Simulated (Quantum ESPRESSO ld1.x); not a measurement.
Values are calculated unless marked as measured or tabulated.
All-electron atom: Pa LXVII in [Ar] 3d7.

Code: ld1.x of Quantum ESPRESSO 7.5. Model: Dirac Kohn-Sham, revPBE, spin-unpolarised, spherical densities, point nucleus; open shells fill j = l - 1/2 first.

Energy parts (hartree):
part                     energy
total                 -22995.82
kinetic                28819.22
electron-nucleus      -54597.04
Hartree                 3075.42
exchange-correlation    -293.42

Orbitals (lengths in bohr, moments of r in powers of bohr):
orbital,occ.,eigenvalue (hartree),<r^2>,<r>,<1/r>,small-component weight
1s1/2,2,-4316.94,0.0002694,0.01386,120.7,1.24e-01
2s1/2,2,-938.343,0.003947,0.05722,30.54,2.95e-02
2p1/2,2,-911.503,0.002725,0.04640,30.40,2.95e-02
2p3/2,4,-777.055,0.003869,0.05638,22.60,2.51e-02
3s1/2,2,-347.730,0.02411,0.1448,11.52,1.08e-02
3p1/2,2,-336.451,0.02152,0.1357,11.40,1.07e-02
3p3/2,4,-303.056,0.02672,0.1518,9.330,9.48e-03
3d3/2,4,-286.646,0.01969,0.1301,9.197,9.27e-03
3d5/2,3,-279.595,0.02104,0.1349,8.774,8.97e-03

The highest occupied level is 3d5/2 at -7608.2 eV. The density falls to 0.001 e/bohr^3 at r = 0.50 bohr. Summed over all electrons, <r^2> = 0.3694 bohr^2, which gives a Langevin (diamagnetic) susceptibility term of -0.293 x 10^-6 cm^3/mol.

Timing: the calculation behind this took 1.3 s of wall time on one thread (processor not recorded).
